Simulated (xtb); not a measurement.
CH5FGaNO, SMILES C[O][Ga]([NH2])[F]. All values are semi-empirical tight-binding results from xtb (GFN2-xTB unless named), good for trends rather than for accurate numbers. Coordinates come from a GFN2-xTB optimisation. The structure was generated by enumeration; whether it is a known compound was not checked. Other conformers were not sampled.

For metal compounds this method's bond lengths and energies can be far off.

Computed properties:
```json
{
 "orbital_gap": "3.52 eV",
 "zero_point_energy": "40.4 kcal/mol",
 "G − E(el) at 298.15 K (modified RRHO)": "18.9 kcal/mol"
}
```
